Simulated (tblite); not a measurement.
C7H13ClOSi.
Numbering: `[CH3:1][C:2]([CH3:3])=[C:4]([CH:5]=[O:6])[C@H:7]([CH3:8])[SiH2:9][Cl:10]` (hydrogens: H11, H12, H13 on C1; H14, H15, H16 on C3; H17 on C5; H18 on C7; H19, H20, H21 on C8; H22, H23 on Si9)

Cartesian coordinates in Å at the GFN2-xTB level; atoms count from 1:
```
atom  x, y, z in Å
C1    -1.407    1.163   -1.551
C2    -1.361    0.395   -0.265
C3    -2.662    0.384    0.472
C4    -0.220   -0.172    0.183
C5    -0.150   -0.976    1.385
O6     0.904   -1.276    1.911
C7     1.114   -0.044   -0.499
C8     1.403   -1.304   -1.317
Si9    2.536    0.252    0.761
Cl10   1.909    1.542    2.188
H11   -2.434    1.283   -1.886
H12   -0.984    2.158   -1.407
H13   -0.838    0.669   -2.335
H14   -3.401   -0.186   -0.093
H15   -3.032    1.406    0.552
H16   -2.589   -0.026    1.472
H17   -1.092   -1.356    1.808
H18    1.087    0.806   -1.183
H19    2.364   -1.214   -1.819
H20    0.633   -1.469   -2.071
H21    1.439   -2.178   -0.671
H22    3.499    1.054   -0.020
H23    3.275   -0.884    1.284
```

Method: GFN2-xTB as coded in tblite; computed harmonic values from a numerical Hessian at the method's own geometry, unscaled. Against measured fundamentals such values can be off by several per cent, at times by over 20. Modes of hydrogen on silicon can be 10 to 20 % off. One conformer, not necessarily the lowest.

Harmonic wavenumbers (cm⁻¹): 33.8, 54.7, 81.7, 105.5, 119.7, 135.7, 152.5, 185.4, 218.1, 238.8, 244.0, 287.4, 356.9, 398.2, 418.7, 449.3, 497.7, 526.2, 554.8, 587.1, 599.1, 713.2, 747.0, 825.0, 893.0, 899.8, 948.2, 953.7, 982.4, 1008.5, 1051.6, 1054.6, 1096.1, 1120.6, 1216.1, 1241.2, 1278.5, 1286.3, 1357.2, 1393.2, 1398.8, 1416.6, 1462.8, 1472.6, 1482.3, 1488.9, 1507.0, 1512.1, 1632.5, 1697.9, 2140.7, 2349.4, 2839.3, 2970.5, 2991.9, 2994.0, 2996.4, 3013.9, 3033.2, 3040.2, 3041.9, 3044.5, 3083.4.

A = 1293, B = 698.9, C = 629.9 MHz; mass 176.042 u (most abundant isotopes); point group C1, symmetry number 1.

**Question.** Zero-point energy?

**Answer.** ½Σν̃ = 39461 cm⁻¹ = 112.83 kcal/mol.

**Question.** Give the ideal-gas entropy at 298.15 K and 1 bar in the rigid-rotor, harmonic-oscillator model (classical rotation).

**Answer.** Translation 41.43, rotation 30.71, vibration 43.88: S = 116.0 cal/(mol K).

**Question.** And Cp and H(298.15 K) − H(0)?

**Answer.** Cp = 49.67 cal/(mol K), of which vibrations give 41.72 (their classical limit is 63 R = 125.2); H(298.15 K) − H(0) = 9.08 kcal/mol without the zero-point energy, 6.71 from vibrations.

**Question.** Which modes carry the vibrational entropy at 298.15 K?

**Answer.** 33.8 cm⁻¹: 5.59; 54.7 cm⁻¹: 4.64; 81.7 cm⁻¹: 3.85; 105.5 cm⁻¹: 3.35; 119.7 cm⁻¹: 3.11; 135.7 cm⁻¹: 2.86 cal/(mol K); the other 57 give 20.48 together.

**Question.** How do the functions run with temperature in this model?

**Answer.** 
```
T (K)  S (cal/(mol K))  Cp (cal/(mol K))  H − H(0) (kcal/mol)  G − H(0) (kcal/mol)  ln q(vib)
  150             88.7              31.8                 3.03               -10.27       4.91
  250            107.8              44.0                 6.82               -20.13       8.91
  400            132.2              61.0                14.72               -38.17      14.54
  600            160.6              79.0                28.82               -67.52      21.53
  900            196.2              96.7                55.39              -121.23      31.06
```

q(vib) and H(0) count from the zero-point level.

Hindered rotation and anharmonicity are outside this model. Other conformers, if any are populated, would add a mixing term that is left out. The structure is chiral; the term R ln 2 for an equal mix with its mirror image is left out.

Time and hardware: the GFN2-xTB harmonic vibrations run behind this (23 atoms in its input) took 1.4 s of wall time on one thread of Arm Neoverse V1, with a peak memory of 0.18 GiB. The host was shared with other jobs, which can slow a run.
